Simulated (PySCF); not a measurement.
Heteronuclear NMR

Atoms are numbered as in `[CH3:1][O:2][P:3](=[O:4])([O:5][CH3:6])[O:7][CH3:8]`. Each H is labelled by its parent atom.

Theoretical values (PySCF 2.14): GIAO B97-2/pcSseg-2 shieldings, geometry from PBE0-D3(BJ)/def2-TZVP. One computed conformer, isolated molecule, averaged over atoms made equivalent by symmetry, fast rotation or ring inversion, non-relativistic.

(1) Where does $^{31}$P resonate?

(2) What are the $^{17}$O shifts?

Answers

(1) 
```json
{"atoms": "P3", "environment": "phosphorus bonded to 4 O", "σ (ppm)": "311.8", "δ (ppm)": "4.5"}
```

Shieldings were converted by a linear fit to measured shifts: $^{31}$P (scatter 13.4 ppm rms, 16.3 ppm with the 1 outlier that the fit left out vs H3PO4, solution or neat liquid). Occasional misses reach two or three times the rms, and more in compound classes unlike the fitted ones.

On a 300 MHz spectrometer $^{31}$P resonates near 121.4 MHz, so 1 ppm is 121.4 Hz.

(2) 
```json
{"atoms": "O4", "environment": "P=O oxygen", "σ (ppm)": "215.0", "δ (ppm)": "70.4"}
{"atoms": "O2/O5/O7", "environment": "oxygen bonded to C, P", "σ (ppm)": "260.0", "δ (ppm)": "27.8"}
```

Shieldings were converted by a linear fit to measured shifts: $^{17}$O (scatter 12.2 ppm rms vs liquid water, solution or neat liquid). Occasional misses reach two or three times the rms, and more in compound classes unlike the fitted ones.

On a 500 MHz spectrometer $^{17}$O resonates near 67.8 MHz, so 1 ppm is 67.8 Hz.

The B97-2/pcSseg-2 NMR shielding run behind this (17 atoms in its input) needed 2.3 min of wall time on 2 threads of Intel Xeon at 2.7 GHz, with a peak memory of 2.8 GiB. The host was shared with other jobs, which can slow a run.
